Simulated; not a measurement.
# Molecular dynamics of C$_{2}$H$_{9}$NSi$_{2}$

The input (input.yaml):

```yaml
crystal:
  periodic: [false, false, false]
  atoms:
    - { symbol: C, position_ang: [-1.116084, -1.535839, 0.156055] }
    - { symbol: Si, position_ang: [-0.367144, 0.190335, 0.11051] }
    - { symbol: Si, position_ang: [1.422191, 0.354175, 1.483313] }
    - { symbol: C, position_ang: [0.120984, 0.600131, -1.666425] }
    - { symbol: "N", position_ang: [-0.248562, 1.614453, -2.422192] }
    - { symbol: H, position_ang: [-1.992283, -1.604571, -0.501116] }
    - { symbol: H, position_ang: [-1.438571, -1.80053, 1.171361] }
    - { symbol: H, position_ang: [-0.392909, -2.293353, -0.171793] }
    - { symbol: H, position_ang: [-1.38323, 1.155941, 0.477407] }
    - { symbol: H, position_ang: [1.965371, 1.692412, 1.46649] }
    - { symbol: H, position_ang: [2.464556, -0.560168, 1.078963] }
    - { symbol: H, position_ang: [1.051482, 0.036775, 2.843268] }
    - { symbol: H, position_ang: [0.823981, -0.096498, -2.168694] }
    - { symbol: H, position_ang: [-0.92268, 2.217438, -1.828347] }
basis:
  gaussian: { orbitals: STO-3G }
hamiltonian:
  xc: b3lyp
  dispersion: d4
md:
  timestep: 0.25
  n_steps: 400
  ensemble: nve_milne
  temperature: 400.0
  initial_velocities: maxwell_boltzmann
  seed: 356766
scf:
  lower_state_search: "off"
```

Run as:

```bash
$ dft run input.yaml --threads 1 --pin off --max-ram 2048MiB --backend cpu --events-out ev --progress --plain --runs-dir out
```

It starts from a relaxed structure.

Output, in part (step lines, the closing report, with atoms numbered from 0):

```
md step     0: t =     0.00 fs  T =   400.0 K  F+E_penalty+E_count = -19238.60643779 eV  E_kin = 0.620448 eV  conserved = -19237.98598979 eV  (13 SCF iters)
md step     1: t =     0.25 fs  T =   397.6 K  F+E_penalty+E_count = -19238.60264870 eV  E_kin = 0.616678 eV  conserved = -19237.98597092 eV  (13 SCF iters)
md step     2: t =     0.50 fs  T =   390.3 K  F+E_penalty+E_count = -19238.59137452 eV  E_kin = 0.605385 eV  conserved = -19237.98598957 eV  (13 SCF iters)
md step     3: t =     0.75 fs  T =   378.7 K  F+E_penalty+E_count = -19238.57344620 eV  E_kin = 0.587448 eV  conserved = -19237.98599817 eV  (13 SCF iters)
md step     4: t =     1.00 fs  T =   363.7 K  F+E_penalty+E_count = -19238.55015310 eV  E_kin = 0.564162 eV  conserved = -19237.98599101 eV  (13 SCF iters)
md step     5: t =     1.25 fs  T =   346.3 K  F+E_penalty+E_count = -19238.52312887 eV  E_kin = 0.537139 eV  conserved = -19237.98598981 eV  (13 SCF iters)
md step     6: t =     1.50 fs  T =   327.6 K  F+E_penalty+E_count = -19238.49419993 eV  E_kin = 0.508203 eV  conserved = -19237.98599713 eV  (13 SCF iters)
md step     7: t =     1.75 fs  T =   309.0 K  F+E_penalty+E_count = -19238.46521372 eV  E_kin = 0.479221 eV  conserved = -19237.98599241 eV  (13 SCF iters)
[... lines left out ...]
md step   397: t =    99.25 fs  T =   265.8 K  F+E_penalty+E_count = -19238.39835234 eV  E_kin = 0.412359 eV  conserved = -19237.98599329 eV  (13 SCF iters)
md step   398: t =    99.50 fs  T =   267.6 K  F+E_penalty+E_count = -19238.40111160 eV  E_kin = 0.415116 eV  conserved = -19237.98599562 eV  (13 SCF iters)
md step   399: t =    99.75 fs  T =   268.5 K  F+E_penalty+E_count = -19238.40247778 eV  E_kin = 0.416482 eV  conserved = -19237.98599580 eV  (13 SCF iters)
md step   400: t =   100.00 fs  T =   268.1 K  F+E_penalty+E_count = -19238.40188450 eV  E_kin = 0.415890 eV  conserved = -19237.98599401 eV  (13 SCF iters)
Total energy: -19238.40210395 eV, -706.9982370627 hartree
Atom 0 at    -1.149231    -1.558461     0.109984 Å, force     1.057259     0.274021     0.938954 eV/Å
Atom 1 at    -0.348032     0.155213     0.092181 Å, force     0.093989     0.259287     0.803269 eV/Å
Atom 2 at     1.443583     0.391075     1.521840 Å, force    -0.917771    -0.277235    -0.257390 eV/Å
Atom 3 at     0.097839     0.577706    -1.712522 Å, force    -0.540486     1.084777     0.746007 eV/Å
Atom 4 at    -0.279772     1.648790    -2.398803 Å, force     1.399332    -1.096270    -0.644554 eV/Å
Atom 5 at    -2.017148    -1.532241    -0.515743 Å, force    -0.821543    -0.185018    -0.891504 eV/Å
Atom 6 at    -1.504355    -1.844433     1.113854 Å, force     0.281503     0.078247    -0.111557 eV/Å
Atom 7 at    -0.440892    -2.318339    -0.244823 Å, force    -0.240066    -0.110444    -0.042347 eV/Å
Atom 8 at    -1.379222     1.064769     0.604604 Å, force     0.287916    -0.058207    -0.543581 eV/Å
Atom 9 at     2.258135     1.537149     1.225355 Å, force     0.097787     0.135013    -0.080350 eV/Å
Atom 10 at     2.225195    -0.794320     1.460959 Å, force     0.560581    -0.413754    -0.140290 eV/Å
Atom 11 at     1.009864     0.464767     2.897210 Å, force    -0.128248     0.188671    -0.023363 eV/Å
Atom 12 at     0.778170    -0.122765    -2.226349 Å, force    -0.210719    -0.201302    -0.416098 eV/Å
Atom 13 at    -0.778125     2.302952    -1.737045 Å, force    -0.919533     0.322217     0.662803 eV/Å
Dipole moment:    -0.031283    -0.131526     0.376683 e Å
```

The steps, from the saved trajectory:

```json
{"time (fs)": "0.0", "T (K)": "400", "potential energy less start (eV)": "0.000", "conserved less start (meV/atom)": "0.00"}
{"time (fs)": "3.2", "T (K)": "241", "potential energy less start (eV)": "0.247", "conserved less start (meV/atom)": "0.00"}
{"time (fs)": "6.5", "T (K)": "179", "potential energy less start (eV)": "0.343", "conserved less start (meV/atom)": "0.00"}
{"time (fs)": "9.8", "T (K)": "209", "potential energy less start (eV)": "0.296", "conserved less start (meV/atom)": "0.00"}
{"time (fs)": "13.0", "T (K)": "245", "potential energy less start (eV)": "0.240", "conserved less start (meV/atom)": "0.00"}
{"time (fs)": "16.2", "T (K)": "214", "potential energy less start (eV)": "0.288", "conserved less start (meV/atom)": "0.00"}
{"time (fs)": "19.5", "T (K)": "267", "potential energy less start (eV)": "0.206", "conserved less start (meV/atom)": "0.00"}
{"time (fs)": "22.8", "T (K)": "173", "potential energy less start (eV)": "0.352", "conserved less start (meV/atom)": "0.00"}
{"time (fs)": "26.0", "T (K)": "178", "potential energy less start (eV)": "0.344", "conserved less start (meV/atom)": "0.00"}
{"time (fs)": "29.2", "T (K)": "220", "potential energy less start (eV)": "0.279", "conserved less start (meV/atom)": "0.00"}
{"time (fs)": "32.5", "T (K)": "193", "potential energy less start (eV)": "0.321", "conserved less start (meV/atom)": "0.00"}
{"time (fs)": "35.8", "T (K)": "150", "potential energy less start (eV)": "0.387", "conserved less start (meV/atom)": "0.00"}
{"time (fs)": "39.0", "T (K)": "182", "potential energy less start (eV)": "0.338", "conserved less start (meV/atom)": "0.00"}
{"time (fs)": "42.2", "T (K)": "157", "potential energy less start (eV)": "0.377", "conserved less start (meV/atom)": "0.00"}
{"time (fs)": "45.5", "T (K)": "127", "potential energy less start (eV)": "0.424", "conserved less start (meV/atom)": "0.00"}
{"time (fs)": "48.8", "T (K)": "154", "potential energy less start (eV)": "0.382", "conserved less start (meV/atom)": "0.00"}
{"time (fs)": "52.0", "T (K)": "175", "potential energy less start (eV)": "0.350", "conserved less start (meV/atom)": "0.00"}
{"time (fs)": "55.2", "T (K)": "187", "potential energy less start (eV)": "0.330", "conserved less start (meV/atom)": "0.00"}
{"time (fs)": "58.5", "T (K)": "172", "potential energy less start (eV)": "0.354", "conserved less start (meV/atom)": "0.00"}
{"time (fs)": "61.8", "T (K)": "170", "potential energy less start (eV)": "0.356", "conserved less start (meV/atom)": "0.00"}
{"time (fs)": "65.0", "T (K)": "157", "potential energy less start (eV)": "0.377", "conserved less start (meV/atom)": "0.00"}
{"time (fs)": "68.2", "T (K)": "222", "potential energy less start (eV)": "0.277", "conserved less start (meV/atom)": "0.00"}
{"time (fs)": "71.5", "T (K)": "184", "potential energy less start (eV)": "0.336", "conserved less start (meV/atom)": "0.00"}
{"time (fs)": "74.8", "T (K)": "202", "potential energy less start (eV)": "0.307", "conserved less start (meV/atom)": "0.00"}
{"time (fs)": "78.0", "T (K)": "229", "potential energy less start (eV)": "0.265", "conserved less start (meV/atom)": "0.00"}
{"time (fs)": "81.2", "T (K)": "252", "potential energy less start (eV)": "0.230", "conserved less start (meV/atom)": "0.00"}
{"time (fs)": "84.5", "T (K)": "211", "potential energy less start (eV)": "0.293", "conserved less start (meV/atom)": "0.00"}
{"time (fs)": "87.8", "T (K)": "252", "potential energy less start (eV)": "0.229", "conserved less start (meV/atom)": "0.00"}
{"time (fs)": "91.0", "T (K)": "215", "potential energy less start (eV)": "0.288", "conserved less start (meV/atom)": "0.00"}
{"time (fs)": "94.2", "T (K)": "229", "potential energy less start (eV)": "0.265", "conserved less start (meV/atom)": "0.00"}
{"time (fs)": "97.5", "T (K)": "256", "potential energy less start (eV)": "0.223", "conserved less start (meV/atom)": "0.00"}
```

The run went to its last step. The conserved energy stayed within 0.0014 meV per atom of its start (net change -0.00029 meV per atom), so the integration is sound. The temperature averaged 0.52 of the 400 K drawn at the start: a run that starts near a minimum puts about half its kinetic energy into the potential. A run of 0.1 ps of so small a system gives no equilibrium averages. Limits of this set-up: minimal basis.

The same pairs are bonded in the first frame and the last. Pairs count as bonded within 1.25 times the sum of covalent radii (0.12 Å more for H–H).

Last frame:

```xyz
14
Properties=species:S:1:pos:R:3
C -1.149 -1.558 0.110
Si -0.348 0.155 0.092
Si 1.444 0.391 1.522
C 0.098 0.578 -1.712
N -0.280 1.649 -2.399
H -2.017 -1.532 -0.516
H -1.504 -1.844 1.114
H -0.441 -2.318 -0.245
H -1.379 1.065 0.605
H 2.258 1.537 1.225
H 2.225 -0.794 1.461
H 1.010 0.465 2.897
H 0.778 -0.123 -2.226
H -0.778 2.303 -1.737
```

Time of the run: 5.3 min on 1 thread of AMD EPYC 9R45 96-Core Processor (Zen 5), with other jobs on the host, peak memory 0.12 GiB.
